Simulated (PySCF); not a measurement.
# MP2, SCS-MP2 and SOS-MP2 from spin components

System: chlorotrifluoromethane (CClF3), singlet, geometry from GFN2-xTB. Level: MP2/6-31G (PySCF). Sums are taken with unrounded values, so a last digit can differ.

PySCF was given this input:
```python
from pyscf import gto, scf, mp

mol = gto.M(
    atom='''
F    -0.86134566   -0.63254016   -1.02874238
C    -0.35035604   -0.00774362    0.01889747
F    -0.84407447    1.21875581    0.05006863
F    -0.74576507   -0.64039210    1.11088556
Cl    1.42134135    0.03141469   -0.07666418
''',
    basis='6-31g',
    verbose=4,
)

mf = scf.RHF(mol)
mf.kernel()

pt = mp.MP2(mf, frozen=9)
pt.kernel()
print('E(MP2) = %.10f' % pt.e_tot)
```

It gave an SCF energy of -795.512607 Eh, a same-spin correlation energy of -0.132327 Eh and an opposite-spin one of -0.361703 Eh.

Work out the MP2, SCS-MP2 (6/5 and 1/3) and SOS-MP2 (1.3 and 0) correlation and total energies.

MP2: -0.361703 + (-0.132327) = -0.494030 Eh, total -796.006636 Eh, as the program printed. SCS-MP2: 1.2 × (-0.361703) + (-0.132327)/3 = -0.478152 Eh, total -795.990759 Eh. SOS-MP2: 1.3 × (-0.361703) = -0.470213 Eh, total -795.982820 Eh. Opposite spins carry 73 % of the MP2 correlation; same-spin pairs are already kept apart by exchange.
